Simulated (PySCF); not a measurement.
Substituent effects on chemical shifts

Parent skeleton `[SiH3:1][O:2][c:3]1[cH:4][cH:5][cH:6][cH:7][cH:8]1`; one hydrogen on atom 1 is replaced by X. Hydrogens on one atom are averaged.

Equivalent nuclei averaged, one computed conformer, non-relativistic Hamiltonian, no solvent. Structure optimised with PBE0-D3(BJ)/def2-SVP; GIAO PBE0/pcSseg-1 shieldings; PySCF 2.14.0 with density-fitted response routines.

Referencing at the same level of theory: 29Si and 13C and 1H vs TMS; H2O for 17O.

Parent (X = H): Si1 -36.9, O2 97.7, C3 162.5, C4/C8 121.6, C5/C7 135.3, C6 126.1, H(Si1) 5.05, H(C4)/H(C8) 6.93, H(C5)/H(C7) 7.39 ppm. Effects are Δδ = δ(X) − δ(H), positive for deshielding.

Known members:
```tsv
X	Si1	O2	C3	C4/C8	C5/C7	C6	H(Si1)	H(C4)/H(C8)	H(C5)/H(C7)
OCH3	+7.4	+30.9	-1.8	+0.7	+0.1	-0.1	+0.03	-0.12	-0.03
B(OH)2	+0.7	+2.9	+0.1	-0.1	+0.1	+0.0	+0.01	+0.03	+0.02
allyl	+17.2	+16.3	-0.1	+0.2	+0.0	-0.3	-0.16	-0.01	-0.02
NHSiH3	+6.3	+40.9	-1.1	+0.7	+0.0	-0.4	+0.06	-0.08	-0.04
OSiH3	+4.0	+30.9	-2.0	+0.5	+0.2	+0.1	+0.26	-0.06	-0.01
```

Four more derivatives gave (Δδ, ppm):
| compound | Si1 | O2 | C3 | C4/C8 | C5/C7 | C6 | H(Si1) | H(C4)/H(C8) | H(C5)/H(C7) |
| --- | --- | --- | --- | --- | --- | --- | --- | --- | --- |
| 1 | +7.6 | +32.4 | -1.7 | +0.4 | +0.2 | -0.1 | +0.31 | -0.07 | -0.02 |
| 2 | +11.1 | +4.7 | -0.8 | +0.1 | +0.2 | +0.3 | +0.13 | -0.02 | +0.01 |
| 3 | +20.7 | +38.7 | -1.4 | +1.5 | +0.2 | +1.4 | +0.47 | +0.23 | +0.03 |
| 4 | +6.0 | +6.8 | -0.4 | +0.5 | +0.0 | -0.3 | +0.16 | +0.06 | +0.00 |

Question: Their substituents are CH2F, Cl, OGeH3, isopropenyl. Which is which?

Answer: 1: X = OGeH3 ([GeH3][O][SiH2]Oc1ccccc1); 2: X = CH2F (FC[SiH2]Oc1ccccc1); 3: X = Cl (Cl[SiH2]Oc1ccccc1); 4: X = isopropenyl (C=C(C)[SiH2]Oc1ccccc1).

Experimental scales use liquid or dissolved standards, which lie at an offset from isolated H2O (liquid H2O: subtract about 36 ppm).

Time and hardware: 10 timed runs behind this (PBE0/pcSseg-1 NMR shielding; inputs of 16 to 23 atoms) took 24 s to 2.4 min of wall time each (median 63 s), on one thread of various Arm Neoverse and Intel Xeon processors (where recorded). Some hosts were shared, so the times are rough.
